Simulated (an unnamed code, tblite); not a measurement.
Cost and result up the ladder for cis-Si(SMe2)2F4 (C4H12F4S2Si) (23 atoms). The state is a singlet with charge 0. Geometry: PBE-D4/def2-SVP.

```xyz
23

Si   -0.600   -0.691   -0.322
S     1.483   -0.545    1.133
C     2.498   -1.812    0.318
C     0.894   -1.469    2.581
H     1.873   -2.705    0.129
H     3.380   -2.051    0.941
H     2.813   -1.380   -0.649
H     0.378   -2.385    2.237
H     1.740   -1.701    3.255
H     0.164   -0.814    3.089
F    -1.937   -0.556   -1.291
S    -0.364    1.834   -0.533
C    -2.054    2.323   -0.080
C    -0.447    1.985   -2.341
H    -2.772    1.669   -0.610
H    -2.217    3.391   -0.317
H    -2.144    2.150    1.007
H    -1.274    1.354   -2.717
H    -0.574    3.045   -2.629
H     0.511    1.592   -2.727
F    -0.563   -2.326   -0.051
F    -1.336   -0.255    1.117
F     0.549   -0.653   -1.540
```

The unnamed code on 4 threads of Arm Neoverse V2 on a shared host; xTB runs through tblite. Times are rough, summed over both states, and most runs start from the orbitals of an earlier one. PBE0-D4/def2-TZVP serves as the yardstick here, not as an exact answer. The other state is a triplet.

The xTB rows come from tblite. HOMO above LUMO, or a gap near zero within one spin, warns that the state may not be the lowest or that an electron is smeared out.

xTB has no spin-polarisation term.

```json
{"level": "GFN2-xTB", "functions": "71", "wall time": "–", "vertical triplet (eV)": "4.85", "difference from PBE0-D4/def2-TZVP (eV)": "-0.88", "remarks": "–"}
{"level": "GFN1-xTB", "functions": "83", "wall time": "–", "vertical triplet (eV)": "5.67", "difference from PBE0-D4/def2-TZVP (eV)": "-0.07", "remarks": "–"}
{"level": "PBE-D4/def2-TZVP (with forces)", "functions": "431", "wall time": "51 s", "vertical triplet (eV)": "5.24", "difference from PBE0-D4/def2-TZVP (eV)": "-0.49", "remarks": "gap within one spin near zero (triplet)"}
{"level": "r2SCAN-D4/def2-TZVP", "functions": "431", "wall time": "60 s", "vertical triplet (eV)": "5.53", "difference from PBE0-D4/def2-TZVP (eV)": "-0.21", "remarks": "–"}
{"level": "PBE0-D4/def2-TZVP", "functions": "431", "wall time": "86 s", "vertical triplet (eV)": "5.73", "difference from PBE0-D4/def2-TZVP (eV)": "0.00", "remarks": "–"}
```
